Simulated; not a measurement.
Computed with an electronic-structure code on PBE0-D4/def2-TZVP structures; ΔE is electronic, products minus reactants. CBS: MP2 limit from def2 TZ/QZ plus the TZ coupled-cluster correction, frozen cores. DFT in def2-TZVPP. For Se outer-core shells are correlated without core-valence functions, which leaves a few kJ/mol of doubt a bond. Scalar relativity is left out up to krypton. One conformer a species, not always the lowest.

Reaction (formal exchange of groups at a C–Se bond): `C[Se][SiH2]Cl` + `[BH2][Zn][OH]` → `C[BH][Zn][OH]` + `Cl[SiH2][SeH]`

```csv
level,ΔE (kcal/mol),difference from CCSD(T)/CBS
PBE-D4,-12.2,-1.2
r2SCAN-D4,-12.5,-1.5
PBE0-D4,-12.1,-1.1
ωB97M-V,-11.8,-0.8
PBE-QIDH,-11.6,-0.6
revPBE,-12.4,-1.4
LC-ωPBE,-12.7,-1.7
CCSD/def2-SVP,-12.9,-1.9
SCS-MP2/def2-TZVPP,-9.7,1.3
SCS-MP2/def2-QZVPP,-9.9,1.1
CCSD(T)/CBS,-11.0,0
```

Largest T1 diagnostic among the species: 0.017.

The D4 term adds +1.1 kcal/mol with B3LYP and +0.6 kcal/mol with PBE0; it sums over pairs of atoms, weighted by their polarisabilities, and B3LYP, whose exchange is more repulsive, gets the larger term. Leaving LDA and LC-ωPBE aside and taking each functional with its dispersion term where it has one, the values, not all of them listed here, spread over 2.4 kcal/mol, from B97M-V to BLYP-D4. LDA lies −2.2 kcal/mol from PBE without D4.

B3LYP here is the variant with VWN-RPA as its local correlation; programs differ in this.

CCSD(T)/CBS has its own doubt, a few kJ/mol and more with outer-core shells, so smaller differences from it don't rank the levels.

Wall-clock times of runs on species here (6 to 9 atoms): BLYP-D4/def2-TZVPP single point (4 runs), 1.2 to 2.3 s each; CCSD(T)/def2-SVP single point (2 runs), 2.6 to 3.6 s each; wB97M-V/def2-TZVPP single point (4 runs), 5.5 to 11 s each; PBE0-D4/def2-TZVP vibrational analysis (4 runs), 62 to 97 s each. They ran on 2 to 4 threads of Arm Neoverse V1 or Intel Xeon Platinum 8488C (where recorded). Some hosts were shared with other jobs. The program was a development build.
